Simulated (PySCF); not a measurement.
The PySCF input:
```python
from pyscf import gto, scf, dft

mol = gto.M(
    atom='''
Cl   -0.000000   -0.000000   -2.117964
I     0.000000    0.000000    0.679347
''',
    basis='sto-3g',
    charge=0,
    spin=2,
    verbose=4,
)

mf = dft.UKS(mol)
mf.xc = 'm062x'
mf.kernel()
mf.analyze()
```

Problem. What does this run give for the dipole moment, number of basis functions, total energy, HOMO energy, <S^2>, nuclear repulsion energy?

Solution. 
```yaml
dipole_moment: 2.77 D
number_of_basis_functions: 36
total_energy: -7308.2097 Eh
HOMO energy: -6.10 eV
"<S^2>": 2.000
nuclear_repulsion_energy: 170.4454 Eh
```

These values belong to triplet ICl (`spin=2`) at a stretched bond, an excited state: the molecule's ground state is a closed-shell singlet. The SCF solution isn't shown to be the lowest triplet either.
